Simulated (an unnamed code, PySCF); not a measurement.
**ReO3Br in two programs**

ReO3Br (singlet), relaxed with PySCF 2.14.0, RKS B3LYP, Re def2-SVP with ECP60, O def2-SVP, Br def2-SVP; non-relativistic Hamiltonian with scalar-relativistic core potentials where named; density fitting; no spin-orbit coupling:

```xyz
5

Re    0.2765   -0.2765    0.2765
O     1.2628    0.7022    1.2628
O    -0.7022   -1.2628    1.2628
O     1.2628   -1.2628   -0.7022
Br   -1.1152    1.1152   -1.1152
```

There the HOMO–LUMO gap is 5.77 eV. 

The same geometry by the unnamed code (PBE, PAW, a periodic box with 9 Å of vacuum):

```csv
spin-orbit coupling,gap (eV),largest force component (eV/Å)
without,4.20,0.46
```

Task: What does the run with spin-orbit coupling give?

Result: gap (eV): 3.92, largest force component (eV/Å): 0.43. It took 17 s on 2 threads of Arm Neoverse V2, with other jobs on the host, peak memory 1.8 GiB.

The spin-orbit runs use fully relativistic datasets of their own, so changes of a few hundredths of an eV needn't come from the coupling.

The two programs differ in functional, so their gaps don't test each other.
